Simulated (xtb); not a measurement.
xtb input (GFN2-xTB):

```bash
xtb mol.xyz --gfn 2 --ohess tight --chrg -1 --uhf 0
```
mol.xyz:
```
13

C     -2.13379056     0.30891359    -0.09151248
C     -0.64154191     0.11569277     0.01057954
C      0.26398950     1.09403289     0.06839728
C      1.66966731     0.46960588     0.11003270
C      1.59998364    -0.84546051    -0.00457833
C      0.08473867    -1.18670607    -0.12059481
H     -2.55825747    -0.08704973    -1.03465647
H     -2.62626894    -0.24737378     0.72234578
H     -2.45087455     1.34525996    -0.01488973
H      0.06246397     2.17288792     0.21471924
H      2.51368071     1.07305473     0.20473884
H     -0.10487927    -1.75299569    -1.00783090
H     -0.17421808    -1.83579910     0.68342106
```

Output:

```
           -------------------------------------------------
          |                Calculation Setup                |
           -------------------------------------------------

           -------------------------------------------------
          |                 G F N 2 - x T B                 |
           -------------------------------------------------

        Reference                      10.1021/acs.jctc.8b01176
      * Hamiltonian:
        H0-scaling (s, p, d)           1.850000    2.230000    2.230000
        zeta-weighting                 0.500000
      * Dispersion:
        s8                             2.700000
        a1                             0.520000
        a2                             5.000000
        s9                             5.000000
      * Repulsion:
        kExp                           1.500000    1.000000
        rExp                           1.000000
      * Coulomb:
        alpha                          2.000000
        third order                    shell-resolved
        anisotropic                    true
        a3                             3.000000
        a5                             4.000000
        cn-shift                       1.200000
        cn-exp                         4.000000
        max-rad                        5.000000

          ...................................................
          :                      SETUP                      :
          :.................................................:
          :  # basis functions                  31          :
          :  # atomic orbitals                  31          :
          :  # shells                           19          :
          :  # electrons                        32          :
          :  max. iterations                   250          :
          :  Hamiltonian                  GFN2-xTB          :
          :  restarted?                      false          :
          :  GBSA solvation                  false          :
          :  PC potential                    false          :
          :  electronic temp.          300.0000000     K    :
          :  accuracy                    1.0000000          :
          :  -> integral cutoff          0.2500000E+02      :
          :  -> integral neglect         0.1000000E-07      :
          :  -> SCF convergence          0.1000000E-05 Eh   :
          :  -> wf. convergence          0.1000000E-03 e    :
          :  Broyden damping             0.4000000          :
          :  net charge                         -1          :
          :  unpaired electrons                  0          :
          ...................................................

 iter      E             dE          RMSdq      gap      omega  full diag
   1    -16.6526151 -0.166526E+02  0.449E+00    3.18       0.0  T
   2    -16.7145203 -0.619052E-01  0.341E+00    1.33       1.0  T
   3    -16.7389395 -0.244193E-01  0.176E+00    2.24       1.0  T
   4    -16.7403810 -0.144145E-02  0.703E-01    2.12       1.0  T
   5    -16.7428137 -0.243268E-02  0.213E-01    2.12       1.0  T
   6    -16.7431509 -0.337219E-03  0.918E-02    2.16       1.0  T
[...]
     3   6 C       10   1 H                                       1.0919438 (min)
     4   6 C       11   1 H                                       1.0935122
     6   6 C       12   1 H                                       1.0996630
     6   6 C       13   1 H                                       1.0997466

 * 2 distinct bonds (by element types)

   Z      Z             #   av. dist./Å        max./Å        min./Å
   1 H    6 C           7     1.0962982     1.0997466     1.0919438
   6 C    6 C           3     1.3875439     1.4424203     1.3456246

           -------------------------------------------------
          |               Frequency Printout                |
           -------------------------------------------------
 projected vibrational frequencies (cm⁻¹)
eigval :       -0.00    -0.00    -0.00     0.00     0.00     0.00
eigval :      105.04   206.77   301.77   302.35   500.00   604.63
eigval :      711.76   770.25   831.75   875.84   899.45   904.30
eigval :      991.04  1004.46  1032.08  1092.89  1171.85  1193.53
eigval :     1218.09  1291.53  1389.53  1404.27  1452.31  1504.95
eigval :     1518.08  1642.94  2842.41  2862.44  2874.37  2880.32
eigval :     2896.38  2912.43  2949.25
 reduced masses (amu)
   1: 10.60   2: 10.71   3:  9.99   4: 10.57   5: 10.46   6:  9.28   7:  1.51   8:  8.45
   9:  6.41  10:  8.28  11:  9.18  12: 10.41  13:  6.03  14: 11.42  15:  3.95  16:  4.31
  17:  9.64  18:  9.45  19:  5.27  20:  2.92  21:  4.36  22:  3.17  23:  4.92  24:  4.43
  25: 10.21  26:  8.45  27:  5.65  28:  8.27  29:  2.36  30:  1.62  31:  1.83  32: 11.13
  33:  1.97  34:  1.91  35:  1.50  36:  1.74  37:  1.56  38:  1.86  39:  1.56
 IR intensities (km·mol⁻¹)
   1: 11.81   2:  9.13   3:  4.11   4: 12.30   5:  9.01   6:  4.76   7:  0.05   8:  6.51
   9: 14.04  10:  0.17  11:  0.09  12:  0.16  13:  0.08  14: 14.66  15:  0.24  16:  0.36
  17:  5.44  18: 25.68  19:  9.59  20:  2.27  21:  7.07  22:  0.00  23:  2.81  24: 18.87
  25: 13.28  26: 17.32  27: 29.66  28:  1.28  29:  4.74  30:  0.50  31:  1.42  32: 19.66
Molecule has the following symmetry elements: (sigma)
It seems to be the Cs point group
  33:126.41  34:182.18  35:224.93  36:275.49  37:356.38  38:221.99  39:157.77
 Raman intensities (Ä⁴*amu⁻¹)
   1:  0.00   2:  0.00   3:  0.00   4:  0.00   5:  0.00   6:  0.00   7:  0.00   8:  0.00
   9:  0.00  10:  0.00  11:  0.00  12:  0.00  13:  0.00  14:  0.00  15:  0.00  16:  0.00
  17:  0.00  18:  0.00  19:  0.00  20:  0.00  21:  0.00  22:  0.00  23:  0.00  24:  0.00
  25:  0.00  26:  0.00  27:  0.00  28:  0.00  29:  0.00  30:  0.00  31:  0.00  32:  0.00
  33:  0.00  34:  0.00  35:  0.00  36:  0.00  37:  0.00  38:  0.00  39:  0.00
 output can be read by thermo (or use thermo option).
 writing <g98.out> molden fake output.
 recommended (thermochemical) frequency scaling factor: 1.0
           -------------------------------------------------
          |             Thermodynamic Functions             |
           -------------------------------------------------

cs  symmetry found (for desy threshold:  0.10E+00) used in thermo

          ...................................................
          :                      SETUP                      :
          :.................................................:
          :  # frequencies                          33      :
          :  # imaginary freq.                       0      :
          :  linear?                             false      :
          :  only rotor calc.                    false      :
          :  symmetry                               cs      :
          :  rotational number                       1      :
          :  scaling factor                  1.0000000      :
          :  rotor cutoff                   50.0000000 cm⁻¹ :
          :  imag. cutoff                  -20.0000000 cm⁻¹ :
          :.................................................:

    mode    ω/cm⁻¹     T·S(HO)/kcal·mol⁻¹    T·S(FR)/kcal·mol⁻¹   T·S(vib)
   ------------------------------------------------------------------------
       1    105.04    -1.00135 ( 95.12%)    -0.83630 (  4.88%)    -0.99329
       2    206.77    -0.61777 ( 99.66%)    -0.63584 (  0.34%)    -0.61783
   ------------------------------------------------------------------------

   temp. (K)  partition function   enthalpy   heat capacity  entropy
                                   cal/mol     cal/K/mol   cal/K/mol   J/K/mol
 298.15  VIB   9.23                 1978.147     15.635     11.025
         ROT  0.106E+06              888.752      2.981     25.975
         INT  0.978E+06             2866.900     18.616     37.000
         TR   0.681E+27             1481.254      4.968     39.002
         TOT                        4348.1536    23.5842    76.0024   317.9938

       T/K    H(0)-H(T)+PV         H(T)/Eh          T*S/Eh         G(T)/Eh
   ------------------------------------------------------------------------
    298.15    0.692922E-02    0.109764E+00    0.361112E-01    0.736524E-01
   ------------------------------------------------------------------------

         :::::::::::::::::::::::::::::::::::::::::::::::::::::
         ::                  THERMODYNAMIC                  ::
         :::::::::::::::::::::::::::::::::::::::::::::::::::::
         :: total free energy         -16.398499286356 Eh   ::
         ::.................................................::
         :: total energy              -16.472151699061 Eh   ::
         :: zero point energy           0.102834359791 Eh   ::
         :: G(RRHO) w/o ZPVE           -0.029181947086 Eh   ::
         :: G(RRHO) contrib.            0.073652412705 Eh   ::
         :::::::::::::::::::::::::::::::::::::::::::::::::::::

optimized geometry written to: xtbopt.xyz

           -------------------------------------------------
          | TOTAL ENERGY              -16.472151699061 Eh   |
          | TOTAL ENTHALPY            -16.362388115428 Eh   |
          | TOTAL FREE ENERGY         -16.398499286356 Eh   |
          | GRADIENT NORM               0.000223319304 Eh/α |
          | HOMO-LUMO GAP               2.332204696360 eV   |
           -------------------------------------------------

------------------------------------------------------------------------
Note: The following floating-point exceptions are signalling: IEEE_UNDERFLOW_FLAG IEEE_DENORMAL
normal termination of xtb
------------------------------------------------------------------------
 total:
 SCF:
 ANC optimizer:
 analytical hessian:
```
